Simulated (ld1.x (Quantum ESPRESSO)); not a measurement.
**An odd input for ld1.x (Quantum ESPRESSO) 7.5 (uranium (U))**

Command:

```bash
ld1.x < U.in > U.out
```

Input:

```
&input
   title='U', zed=92., rel=0, dft='PBE', iswitch=3,
   config='[Rn] 5f3 6d1 7s2 7p0',
   nld=4, rlderiv=4.05, eminld=-5.0, emaxld=5.0, deld=0.02
 /
 &inputp
   pseudotype=2, zval=7.5, tm=.true., lloc=1,
   nlcc=.false.,
   file_pseudopw='U.UPF', file_wfcaegen='ae.wfc', file_wfcncgen='nc.wfc', file_beta='beta', file_chi='chi'
 /
4
6S  1  0   2.00   0.00  2.30  2.30  0.0
6D  3  2   1.00   0.00  3.75  3.75  0.0
5F  4  3   3.00   0.00  1.15  1.15  0.0
6P  2  1   6.00   0.00  3.25  3.25  0.0
 &test
   configts(1)='5f3 6s2 6p6 6d1 7s2 7p0'
 /
```

Output:

```
Program LD1 v.7.5

 %%%%%%%%%%%%%%%%%%%%%%%%%%%%%%%%%%%%%%%%%%%%%%%%%%%%%%%%%%%%%%%%%%%%%%%%%%%%%%
     Error in routine ld1_readin (1):
     supplied (  7.50) and calculated ( 14.00) valence charge do not match
 %%%%%%%%%%%%%%%%%%%%%%%%%%%%%%%%%%%%%%%%%%%%%%%%%%%%%%%%%%%%%%%%%%%%%%%%%%%%%%

     stopping ...
```

Problem. This input was made by a single change from one that runs to its end. What was changed?

Solution. The change: valence charge typed as zval=7.5. The program refuses the input: "ld1_readin: supplied (  7.50) and calculated ( 14.00) valence charge do not match".
